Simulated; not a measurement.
Species: At6+. Configuration: [Xe] 4f14 5d10 6s1 (the NIST ground configuration). All-electron calculation, Dirac Kohn-Sham, BLYP, spin-unpolarised, spherical densities, finite nucleus; Fermi nuclear charge, rms radius 5.5391 fm. Program: a radial shooting solver on a logarithmic mesh with Libxc functionals.

Spin-orbit splittings of the eigenvalues, e(l+1/2) - e(l-1/2), with zeta = 2 splitting/(2l+1) and mean radii in bohr:

shell  occ.  splitting (eV)  zeta (eV)  <r> j=l-1/2  <r> j=l+1/2
2p        6            2600       1734      0.05196      0.06125
3p        6           586.2      390.8       0.1559       0.1728
3d       10               ?          ?       0.1498       0.1548
4p        6           146.5      97.64       0.3632       0.3983
4d       10           27.32      10.93       0.3999       0.4109
4f       14           6.504      1.858       0.4146       0.4205
5p        6           30.11      20.08       0.8320       0.9156
5d       10           4.105      1.642        1.076        1.108

Estimate the 3d splitting.

Answer. 123.3 eV (zeta = 49.32 eV).

The run behind this took 0.16 s (wall time) on one thread (processor not recorded).
